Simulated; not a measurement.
Reactions of `BN([SiH3])CC=C`.

Gas-phase electronic energies from the program, PBE0-D4/def2-TZVP geometries. CCSD(T)/CBS is the MP2 limit (def2-TZVPP, def2-QZVPP) plus CCSD(T) − MP2 in def2-TZVPP, frozen cores. This one scheme is used for every species. Functionals use def2-TZVPP. For Ge, Se outer-core shells are correlated without core-valence functions, which leaves a few kJ/mol of doubt a bond. Scalar relativity is left out up to krypton. Each species was taken in one conformer, which may not be the lowest.

```tsv
reaction	B2PLYP (kJ/mol)	HF/CBS(def2) (kJ/mol)	CCSD(T)/CBS(def2) (kJ/mol)
`BN([SiH3])CC=C` + `[BH2][GeH2][Cl]` → `[SiH3][GeH2][Cl]` + `BN(B)CC=C`	-94	-87	-90
`BN([SiH3])CC=C` + `C[Si](O)(O)O` → `BO[Si](C)(O)O` + `C=CCN[SiH3]`	6	-14	12
`BN([SiH3])CC=C` + `CC(O)[SeH]` → `B[Se]C(C)O` + `C=CCN[SiH3]`	33	37	34
`BN([SiH3])CC=C` + `BNCC=C` → `BN(B)CC=C` + `C=CCN[SiH3]`	49	35	48
`BN([SiH3])CC=C` + `O=CO` → `C=CCOC=O` + `BN[SiH3]`	3	-10	10
`BN([SiH3])CC=C` + `NC(O)O` → `NC(O)O[SiH3]` + `BNCC=C`	-55	-66	-47
`BN([SiH3])CC=C` + `[OH][GeH]([OH])[OH]` → `[OH][GeH]([OH])[O][SiH3]` + `BNCC=C`	-72	-89	-65
`BN([SiH3])CC=C` + `OB[SiH3]` → `[SiH3]BO[SiH3]` + `BNCC=C`	-54	-69	-46
`BN([SiH3])CC=C` + `OB(O)Cl` → `C=COB(O)Cl` + `BN(C)[SiH3]`	35	30	44
`BN([SiH3])CC=C` + `CCN[SiH2]Cl` → `BN(CC)[SiH2]Cl` + `C=CCN[SiH3]`	9	6	10
```

Largest T1 diagnostic: 0.016, for `O=CO`.

Wall-clock times of runs on species here (5 to 16 atoms): PBE0-D4/def2-TZVPP single point (24 runs), 1 to 10 s each on 2 to 4 threads, plus one NVIDIA H100 GPU for 2 of the runs; CCSD(T)/def2-QZVPP single point, 8 min on 2 threads. They ran on various AMD EPYC, Arm Neoverse and Intel Xeon processors (where recorded). Some hosts and some GPUs were shared with other jobs. The program was a development build.
